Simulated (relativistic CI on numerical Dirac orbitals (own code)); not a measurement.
Electric-dipole transitions in Ra18+

These numbers are calculated, not measured: Dirac-Coulomb-Breit CI, separate exchange-only KLI orbitals for each configuration, model QED, unscaled Slater integrals (own radial code, finite nucleus).

Configurations in the expansion (outside the closed core [Kr] 4d10 4f14): 5s²5p⁶5d², 5s²5p⁶5d5f, 5s²5p⁵5d³, 5s²5p⁶5d6s, 5s²5p⁶5f², 5s²5p⁶5d5g, 5s5p⁶5d³, 5s²5p⁶5d6p, 5s²5p⁵5d²5f, 5s²5p⁶6s², 5s²5p⁶5f6s, 5s²5p⁶6s6p, 5s²5p⁶5d6d, 5s²5p⁶5f6p, 5s²5p⁶5g², 5s²5p⁵5d²5g, 5s5p⁶5d²5f, 5s²5p⁶6p², 5s²5p⁵5d²6s, 5s²5p⁶5d7s, 5s²5p⁶5g6s, 5s²5p⁶5d6f, 5s²5p⁶5f5g, 5s²5p⁶5d7p, 5s²5p⁵5d²6p, 5s5p⁶5d²5g, 5s²5p⁶5g6p, 5p⁶5d⁴, 5p⁵5d⁵. Double excitations out of closed p, d and f shells are left out; levels of such configurations are missing from the list, as are those of other unlisted configurations, and high levels can miss mixing partners. These lack a partner that the ground configuration has and come out too high: 5s²5p⁵5d²5f, 5s²5p⁵5d²5g, 5s5p⁶5d²5f, 5s²5p⁵5d²6s, 5s²5p⁵5d²6p.

```csv
λ vac (Å),Lower,Upper,A (s⁻¹),gf,Branching (%)
82.436,5s²5p⁶5d² ³F2 [1],5s²5p⁵5d³ ³D°1 [135],1.40e+12,4.29e+00,61.3
84.228,5s²5p⁶5d² ³P2 [4],5s²5p⁵5d³ ³F°3 [141],7.53e+11,5.61e+00,36.9
84.402,5s²5p⁶5d² ¹G4 [5],5s²5p⁵5d³ ³F°4 [142],1.69e+12,1.63e+01,82.5
84.425,5s²5p⁶5d² ³P1 [6],5s²5p⁵5d³ ³D°2 [143],1.19e+12,6.35e+00,61.9
84.513,5s²5p⁶5d² ¹G4 [5],5s²5p⁵5d³ ³F°3 [141],8.73e+11,6.55e+00,42.8
85.352,5s²5p⁶5d² ³P2 [8],5s²5p⁵5d³ ¹F°3 [153],1.22e+12,9.35e+00,93.9
85.636,5s²5p⁶5d² ³F4 [7],5s²5p⁵5d³ ¹G°4 [150],1.74e+12,1.72e+01,96.6
85.736,5s²5p⁶5d² ³F4 [7],5s²5p⁵5d³ ³G°5 [148],1.57e+12,1.90e+01,96.6
85.813,5s²5p⁶5d² ³F3 [3],5s²5p⁵5d³ ³D°2 [136],8.85e+11,4.89e+00,71.5
88.039,5s²5p⁶5d² ³F2 [1],5s²5p⁵5d³ ³F°2 [114],1.39e+12,8.07e+00,90.9
90.827,5s²5p⁶5d² ³F3 [3],5s²5p⁵5d³ ³G°4 [116],6.51e+11,7.25e+00,83.7
91.286,5s²5p⁶5d² ³F3 [3],5s²5p⁵5d³ ⁵G°3 [115],5.83e+11,5.10e+00,56.9
91.594,5s²5p⁶5d² ¹G4 [5],5s²5p⁵5d³ ¹H°5 [120],9.16e+11,1.27e+01,96.2
98.642,5s²5p⁶5d² ³F2 [1],5s²5p⁶5d5f ³G°3 [94],1.79e+12,1.83e+01,98.9
101.09,5s²5p⁶5d² ³P0 [2],5s²5p⁶5d5f ³D°1 [97],1.07e+12,4.90e+00,65.1
102.32,5s²5p⁶5d² ³F3 [3],5s²5p⁶5d5f ³G°4 [101],6.91e+11,9.76e+00,72.0
102.56,5s²5p⁶5d² ¹G4 [5],5s²5p⁶5d5f ¹H°5 [108],4.15e+11,7.20e+00,59.3
105.20,5s²5p⁶5d² ¹G4 [5],5s²5p⁶5d5f ³G°5 [98],4.10e+11,7.48e+00,60.8
110.75,5s²5p⁶5d² ³P2 [8],5s²5p⁶5d5f ³D°3 [105],5.16e+11,6.64e+00,95.3
112.00,5s²5p⁶5d² ³F4 [7],5s²5p⁶5d5f ³F°4 [96],4.91e+11,8.31e+00,96.6
```

Terms are leading LS components. Brackets give the number of a level in order of energy, since labels repeat. The list gives strong lines, with weight on those to low levels, without lines whose two gauges differ by over a factor of 2.5, among the lowest 400 of 2289 levels, so that lines to higher ones, which can be the strongest, are missing. Levels whose partners in the same complex of configurations lie outside the list can be far off, and so can their lines. Rates are taken at the computed energies, electric ones in the length gauge.

At this charge energies of transitions that change n are usually good to better than 1 %, and those within a shell (Δn = 0) to a few per cent. Terms inside the open d or f shell come out 10 to 20 % too wide with unscaled integrals.

LS names give the leading component of a level, which can be under half, so a name can repeat, a term be missing and a line seem to break the LS rules.

The run behind this needed 7.3 s of wall time on one thread of Intel Xeon Platinum 8375C (Ice Lake). The host was shared with other jobs, which can slow a run.
